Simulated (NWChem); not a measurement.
System: CH8BN; SMILES of its parts BC.N

Input file for NWChem:

```
start job
memory heap 200 mb stack 900 mb global 1100 mb
geometry units angstroms noautoz
  B      0.697373    -0.088234    -0.000002
  H      1.377844     0.026672    -1.018112
  H      1.377982     0.026936     1.017990
  C     -0.288165    -1.362466     0.000249
  H      0.308416    -2.289572     0.001268
  H     -0.941243    -1.421585    -0.890874
  H     -0.942393    -1.420372     0.890616
  N     -0.240188     1.265233    -0.000106
  H     -0.842978     1.294911    -0.824068
  H      0.335502     2.107369    -0.000772
  H     -0.842107     1.295618     0.824463
end
basis spherical
  B library def2-svp
  H library def2-svp
  C library def2-svp
  N library def2-svp
end
dft
  xc xpbe96 cpbe96
  iterations 150
  mulliken
end
task dft energy
```

All runs use the structure optimised with PBE0/def2-SVP.

**Question.** Predict the main results of this run. (PBE/def2-SVP.) Quantities: energy (Ha); highest occupied level (eV); orbital gap (eV); dipole (D).

**Answer.** energy (Ha): -122.26
highest occupied level (eV): -5.80
orbital gap (eV): 5.53
dipole (D): 5.29
